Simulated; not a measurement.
Program: an electronic-structure code. Geometries: PBE0-D4/def2-TZVP. ΔE: electronic, gas phase. CCSD(T)/CBS is the MP2 limit (def2-TZVPP, def2-QZVPP) plus CCSD(T) − MP2 in def2-TZVPP, frozen cores. This one scheme is used for every species. Functionals use def2-TZVPP. B3LYP here is the variant with VWN-RPA as its local correlation; programs differ in this. One conformer a species, not always the lowest.

Reaction (substitution at a C–B bond): `CBCCO` + silanol → `OCCO[SiH3]` + `BC`

(1) Is it downhill or uphill in electronic energy at CCSD(T)/CBS, and by how much? (Best estimate.)

(2) What do these levels give: PBE-D4, B3LYP-D4, ωB97M-V, B3LYP, HF/CBS(def2), MP2/CBS(def2)? (Estimate.)

Largest T1 diagnostic among the species: 0.011.

## Answers

(1) The calculation gave: Uphill: ΔE = +0.85 eV.

(2) Computed: PBE-D4 0.86, B3LYP-D4 0.78, ωB97M-V 0.83, B3LYP 0.78, HF/CBS(def2) 0.66, MP2/CBS(def2) 0.91 eV.

In def2-TZVPP, CCSD(T) changes the Hartree–Fock value by +0.15 eV (the triples alone add +0.01 eV) and MP2 changes it by +0.21 eV.

Wall-clock times of runs on species here (6 to 14 atoms): PBE0-D4/def2-TZVPP single point (4 runs), 1 to 3.4 s each; CCSD(T)/def2-TZVPP single point (4 runs), 5.5 s to 4.6 min each. They ran on 2 to 4 threads of Arm Neoverse V1 or virtual AMD Turin (where recorded). Some hosts were shared with other jobs. The program was a development build.
